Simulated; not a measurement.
`[CH3][AlH][SiH2]C` + `BN` → `BN[SiH2]C` + `[CH3][AlH2]`  (cleavage of the Si–Al bond)

Isolated molecules relaxed with PBE0-D4/def2-TZVP; ΔE leaves out vibrations. CCSD(T)/CBS is the MP2 limit (def2-TZVPP, def2-QZVPP) plus CCSD(T) − MP2 in def2-TZVPP, frozen cores. This one scheme is used for every species. DFT in def2-TZVPP. B3LYP here is the variant with VWN-RPA as its local correlation; programs differ in this. Each species was taken in one conformer, which may not be the lowest.

Is it downhill or uphill in electronic energy at CCSD(T)/CBS, and by how much? (An estimate is asked.)

The program gave: Downhill: ΔE = -44.7 kJ/mol.

What do these levels give: BLYP-D4, B3LYP-D4, ωB97M-V, PBE-QIDH, PBE, r2SCAN, BHLYP, CAM-B3LYP, SCS-MP2/def2-TZVPP, CCSD/def2-TZVPP, HF/CBS(def2), CCSD/CBS(def2)? (Best estimate.)

The calculation gave: BLYP-D4 -39.6, B3LYP-D4 -42.7, ωB97M-V -49.2, PBE-QIDH -40.5, PBE -21.2, r2SCAN -37.5, BHLYP -49.9, CAM-B3LYP -47.9, SCS-MP2/def2-TZVPP -53.7, CCSD/def2-TZVPP -45.5, HF/CBS(def2) -61.8, CCSD/CBS(def2) -46.7 kJ/mol.

Largest T1 diagnostic among the species: 0.012.

At CCSD(T), def2-SVP lies +5.8 kJ/mol from the extrapolated value and def2-TZVPP +1.3 kJ/mol. From PBE to PBE0 (25 % exact exchange), in def2-TZVPP and without D4, ΔE moves by −6.9 kJ/mol. Leaving LDA and LC-ωPBE aside and taking each functional with its dispersion term where it has one, the values, not all of them listed here, spread over 28.4 kJ/mol, from B97M-V to PBE-D4. LDA lies −5.4 kJ/mol from PBE without D4.

Wall times of runs on species here (6 to 13 atoms): BLYP-D4/def2-TZVPP single point (4 runs), 0.6 to 3.6 s each; LC-wPBE/def2-TZVPP single point (2 runs), 2.8 to 4.2 s each; wB97M-V/def2-TZVPP single point (4 runs), 2.2 to 15 s each; PBE0-D4/def2-TZVP vibrational analysis (4 runs), 9 s to 3.8 min each. They ran on 2 to 4 threads of Arm Neoverse V1 (where recorded). Some hosts were shared, so the times are rough. The program was a development build.
